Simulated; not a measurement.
## Interaction energy ladder

The pair of CO (SMILES [C-]#[O+], atoms 1–2) and CH$_{3}$I (SMILES CI, atoms 3–7), both closed shells, in one local arrangement (a lower one may exist), relaxed at PBE0-D4/def2-TZVP:

```
7
angstrom
C 0.1511 -0.0647 -2.4364
O -0.4732 0.0642 -3.3611
C 0.2838 -0.0446 1.2135
I -1.7449 0.3684 0.7187
H 0.6662 0.8060 1.7692
H 0.2979 -0.9468 1.8171
H 0.8193 -0.1824 0.2790
```

Basis: def2-TZVPPD, with def2-QZVPPD for the basis limit; cores frozen in the correlated methods. Filled d shells of the heavier atoms are correlated. Core potentials replace the inner electrons of the atoms past krypton. The def2 sets are not built for correlating such inner shells, so the correlated values are less sure here. B3LYP uses VWN-RPA correlation. Extrapolation: Hartree–Fock as exp(−7.88 √X), correlation as X^−2.97. Interaction energies count from these two fragments, frozen as in the pair, with the counterpoise correction; negative means bound.

Q: What is the interaction energy by CCSD(T) at an estimated basis limit (MP2 extrapolated from triple and quadruple zeta, plus CCSD(T) − MP2 in triple zeta)? (Judge from chemistry; the value comes from the calculation.)

A: The calculation gives: -5.6 kJ/mol. Hartree–Fock alone gives 2.6 kJ/mol at the basis limit, so without correlation the pair would not bind at this distance. It counts from the two fragments frozen as in the pair.

The same quantity by other methods in triple zeta, and each one's difference from that estimate:
```csv
method,E_int (kJ/mol),difference
PBE-D4,-8.1,-2.4
revPBE-D4,-6.3,-0.7
BLYP-D4,-6.2,-0.5
r2SCAN-D4,-5.6,0.0
B97M-V,-6.8,-1.2
PBE0-D4,-7.0,-1.3
B3LYP-D4,-6.3,-0.6
HSE06-D4,-7.0,-1.4
wB97X-V,-5.9,-0.2
wB97M-V,-5.8,-0.2
B2PLYP,-2.4,3.3
HF,2.6,8.2
MP2,-5.4,0.2
CCSD,-3.2,2.5
CCSD(T),-4.4,1.3
```
Differences are method less estimate.

Q: Which atoms make the shortest contact between the fragments?

A: C1 and H7, 2.80 Å apart.

Basis-set superposition shift (counterpoise-corrected less uncorrected): CCSD(T) 2.1; MP2 2.2; HF 0.1; PBE0-D4 0.2; wB97M-V 0.2 kJ/mol.

T1 diagnostic: at most 0.020.

For scale, one of the runs: CCSD(T)/def2-TZVPPD, 224 basis functions, launched by `dft run in.yaml --threads 4 --pin off --events-out ev --progress --plain --max-ram 9574MiB`. Hardware: 4 CPU threads of an Intel Xeon Platinum 8488C, shared host. Wall time 94 s; peak host memory 4.2 GiB.
